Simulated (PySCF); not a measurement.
## Multinuclear NMR of CBr₃F

Molfile (atoms numbered from 1):
```
CBr3F
     RDKit          3D

  5  4  0  0  0  0  0  0  0  0999 V2000
   -1.2848   -0.0190   -0.6240 F   0  0  0  0  0  0  0  0  0  0  0  0
   -0.0842   -0.0131   -0.0501 C   0  0  0  0  0  0  0  0  0  0  0  0
    1.1667   -0.8771   -1.2433 Br  0  0  0  0  0  0  0  0  0  0  0  0
   -0.2025   -0.9769    1.6206 Br  0  0  0  0  0  0  0  0  0  0  0  0
    0.4341    1.8223    0.2618 Br  0  0  0  0  0  0  0  0  0  0  0  0
  1  2  1  0
  2  3  1  0
  2  4  1  0
  2  5  1  0
M  END
```

Theoretical values (PySCF): PBE0-D3(BJ)/def2-TZVP structure, shieldings: GIAO B97-2/pcSseg-2. One averaged value for each set of equivalent atoms, one computed conformer, no solvent model, non-relativistic.

Q: What are the ¹⁹F shifts?

A: 
```csv
atoms,environment,σ (ppm),δ (ppm)
F1,fluorine on an sp3 carbon,159.6,21.4
```

Shieldings were converted by a linear fit to measured shifts: ¹⁹F: δ = 163.32 − 0.949σ +9.6 on sp3 carbon (rms 4.2 ppm, 161 shifts, 5.7 ppm with the 8 outliers that the fit left out vs CFCl3, solution or neat liquid). A few per cent of atoms miss by over 2 rms, more outside the fitted compound classes.

On a 300 MHz spectrometer ¹⁹F resonates near 282.3 MHz, so 1 ppm is 282.3 Hz.

Relativistic effects, spin–orbit coupling among them, are left out; they matter for Br and for the light atoms bonded to it.

The B97-2/pcSseg-2 NMR shielding run behind this (5 atoms in its input) needed 43 s (wall time) on one thread of Arm Neoverse V1, with a peak memory of 1.4 GiB. The host was shared with other jobs.
